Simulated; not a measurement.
Results of a calculation; reference values are marked as such.
All-electron atom: Fe I in [Ar] 3d6 4s2. Code: a radial shooting solver on a logarithmic mesh with Libxc functionals. Model: scalar-relativistic Kohn-Sham, PW91, spin-polarised, spherical densities, finite nucleus; open shells are filled with parallel spins first; Fermi nuclear charge, rms radius 3.7377 fm.

Local quantities along the radius. ELF = 1/(1 + alpha^2) is the electron localisation function; alpha = (tau - tau_W)/tau_unif compares the Pauli kinetic energy density with that of the uniform gas (summed over spins); r v_xc is r times the local exchange-correlation potential of spin up (hartree bohr); -r V(r) is the screened charge that the Kohn-Sham potential of spin up presents (atomic units); s = |grad rho|/(2 (3 pi^2)^(1/3) rho^(4/3)) is the reduced gradient. tau is taken from the large components.

r (bohr)	ELF	alpha	r v_xc	-r V(r)	s
0.002569	1.000	0.01623	-0.09737	25.80	0.4728
0.003426	1.000	0.01683	-0.1144	25.71	0.4557
0.004569	1.000	0.01792	-0.1367	25.60	0.4465
0.006094	1.000	0.01974	-0.1653	25.46	0.4445
0.008128	0.999	0.02265	-0.2011	25.26	0.4497
0.01084	0.999	0.02739	-0.2447	25.00	0.4629
0.01446	0.999	0.03547	-0.2960	24.66	0.4855
0.01929	0.997	0.05019	-0.3533	24.21	0.5204
0.02572	0.994	0.07969	-0.4127	23.64	0.5716
0.03431	0.979	0.1462	-0.4674	22.92	0.6429
0.04576	0.910	0.3143	-0.5087	22.03	0.7297
0.06103	0.642	0.7471	-0.5316	20.95	0.7852
0.0814	0.317	1.467	-0.5439	19.64	0.6672
0.1086	0.327	1.434	-0.5932	18.13	0.3834
0.1448	0.625	0.7746	-0.7420	16.47	0.2983
0.1931	0.814	0.4782	-0.8565	14.62	0.4244
0.2576	0.770	0.5460	-0.8707	12.64	0.6502
0.3436	0.328	1.432	-0.7988	10.59	0.8045
0.4582	0.208	1.954	-0.8004	8.525	0.3531
0.6112	0.648	0.7376	-1.039	6.616	0.2477
0.8151	0.788	0.5180	-1.141	4.780	0.4709
1.087	0.661	0.7157	-1.074	3.297	0.7542
1.45	0.331	1.422	-0.9170	2.241	1.020
1.934	0.192	2.053	-0.7873	1.533	1.003
2.58	0.371	1.302	-0.7454	1.104	0.9826
3.44	0.672	0.6993	-0.6746	0.8055	1.394
4.589	0.791	0.5145	-0.4895	0.5223	2.427
6.12	0.766	0.5534	-0.4667	0.4717	4.729
8.163	0.518	0.9654	-0.1848	0.1851	12.62
10.89	0.059	3.995	-0.004255	0.004265	45.77

On this mesh the ELF has minima near r = 0.094, 0.40, 1.9 bohr, which separate the shells, and maxima near 0.22 (0.82), 0.82 (0.79), 5.3 (0.79).

Run time: the run behind this took 0.32 s on one thread of Arm Neoverse N1. The host was shared with other jobs, which can slow a run.
